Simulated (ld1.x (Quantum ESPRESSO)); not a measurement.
**Plane-wave convergence, TM potential for Ca**

ld1.x (Quantum ESPRESSO) 7.5 input, shortened:

```
&input
   title='Ca', zed=20., rel=1, dft='PBE', iswitch=3,
   config='[Ar] 3d0 4s1 4p1'
 /
 &inputp
   pseudotype=2, tm=.true., lloc=-1, rcloc=2.50,
   nlcc=.true., new_core_ps=.true.
 /
3
3S  1  0   2.00   0.00  1.35  1.35  0.0
3P  2  1   6.00   0.00  1.35  1.35  0.0
3D  3  2   0.00   0.00  3.00  3.00  0.0
 &test
   configts(1)='3s2 3p6 3d0 4s1 4p1'
 /
```

Occupied shells without a wave of their own: 4p, 4s. They enter only through the test configuration that unscreens the potential, and ld1.x also counts them in the model core charge.

The pseudo-atom Hamiltonian at the reference potential is diagonalised in spherical Bessel functions j_l(qr) that vanish at 20 bohr, with q² up to the cutoff. All-electron valence levels (Ry): 3s -3.5613, 4s -0.3248, 3p -2.1573, 4p -0.1427, 3d -0.2227.

Problem. How do the lowest levels (Ry) of each channel move with the cutoff, and are there ghosts?

Solution.

```
cutoff (Ry)     s #1     s #2     s #3     p #1     p #2    p #3     d #1    d #2    f #1  Σ f·Δε (mRy)
          8  -3.3553  -0.3109  -0.0190  -1.5229  -0.1065  0.0323  -0.0312  0.0559  0.0784        4255.9
         18  -3.4339  -0.3139  -0.0195  -2.1109  -0.1358  0.0232  -0.2026  0.0223  0.0784         538.3
         35  -3.5488  -0.3168  -0.0200  -2.1544  -0.1373  0.0228  -0.2226  0.0210  0.0784          43.1
         50  -3.5526  -0.3169  -0.0200  -2.1562  -0.1374  0.0228  -0.2227  0.0210  0.0784          24.5
         80  -3.5601  -0.3171  -0.0200  -2.1573  -0.1374  0.0228  -0.2227  0.0210  0.0784           2.9
        120  -3.5611  -0.3171  -0.0200  -2.1573  -0.1374  0.0228  -0.2227  0.0210  0.0784           0.5
        400  -3.5613  -0.3171  -0.0200  -2.1573  -0.1374  0.0228  -0.2227  0.0210  0.0784           0.0
```

Result: no extra level below or beside the all-electron valence levels (s, p, d, f tested); 10 mRy is reached at 70 Ry and 1 mRy at 100 Ry.

ld1.x takes every shell without a wave as core, so the model core holds the 4p, 4s electrons as well and exchange and correlation see them twice. This cancels in the reference configuration, but the file is broken for other ones, and its errors say nothing about a proper core correction.

The run behind this took 1.7 s on one thread (processor not recorded).
